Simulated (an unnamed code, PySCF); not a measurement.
Constitutional and geometric isomers with formula C2H4N2. Gas-phase values, no solvent. One relaxed conformer stands for each flexible species; it need not be the lowest. Strings in code marks are SMILES.

Quantity: electronic energy of isomers of C2H4N2 relative to `CNC#N`, in kcal/mol. The restricted reference of `[H]/N=C\C=N/[H]` is unstable towards unrestricted orbitals.

Level 1: frozen-core CCSD(T)/cc-pVTZ // B3LYP-D3(BJ)/def2-TZVP (unnamed code)
Level 2: B3LYP/cc-pVTZ // B3LYP-D3(BJ)/def2-TZVP (unnamed code)
Level 3: PBE-D3(BJ)/def2-TZVP // B3LYP-D3(BJ)/def2-TZVP (PySCF)
Level 4: B3LYP/6-311+G** // B3LYP-D3(BJ)/def2-TZVP (PySCF)

```csv
species,level 1,level 2,level 3,level 4
`CN=C=N`,4.54,-0.43,-3.14,0.39
`NC#CN`,34.2,29.8,28.6,29.1
`[H]/N=C\C=N/[H]` (N–C–C–N torsion 180°),8.78,9.34,8.03,9.66
`N=C=CN`,23.7,20.1,17.2,20.0
`[H]/N=C\N=C` (C–N–C–N torsion 68°),12.1,11.6,9.77,12.0
```
